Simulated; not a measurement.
Dispersion coefficients C6 (hartree bohr^6) between ground-configuration atoms and ions, from the Casimir-Polder integral (3/pi) of alpha_A(iw) alpha_B(iw). Method: non-relativistic Kohn-Sham, LDA (Slater exchange, VWN5 correlation), spin-unpolarised, spherical densities, point nucleus; computed with a radial shooting solver on a logarithmic mesh with Libxc functionals. Response by self-consistent Sternheimer equations with the Hartree and adiabatic LDA kernel. For heavy and open-shell atoms this level of theory can miss by tens of per cent.

C6      Cu+     Br     O+      F    Ga+    Sn+   Ru3+     Cu
Cu+   26.73
Br    68.13  180.2
O+    11.75  29.28  5.347
F     17.27  43.57  7.776  11.36
Ga+   47.46  126.1  19.99  29.90  89.36
Sn+   74.43  197.6  31.33  46.87  140.1  219.8
Ru3+  24.26  59.42  11.13  16.12  40.50  63.52  23.36
Cu    76.49  206.9  30.85  46.75  150.1  236.0  61.91  267.8

Static polarisabilities (bohr^3): Cu+ ([Ar] 3d10) 7.887, Br ([Ar] 3d10 4s2 4p5) 22.22, O+ ([He] 2s2 2p3) 2.626, F ([He] 2s2 2p5) 4.199, Ga+ ([Ar] 3d10 4s2) 17.69, Sn+ ([Kr] 4d10 5s2 5p1) 28.23, Ru3+ ([Kr] 4d5) 5.090, Cu ([Ar] 3d10 4s1) 41.61. The combination rule 2 Ca Cb / ((alpha_b/alpha_a) Ca + (alpha_a/alpha_b) Cb) gives 58.76 for Ru3+-Br, against 59.42 from the integral.

Timing: 8 timed runs behind this needed 0.13 to 0.59 s of wall time each (median 0.36 s), on one thread (processor not recorded).
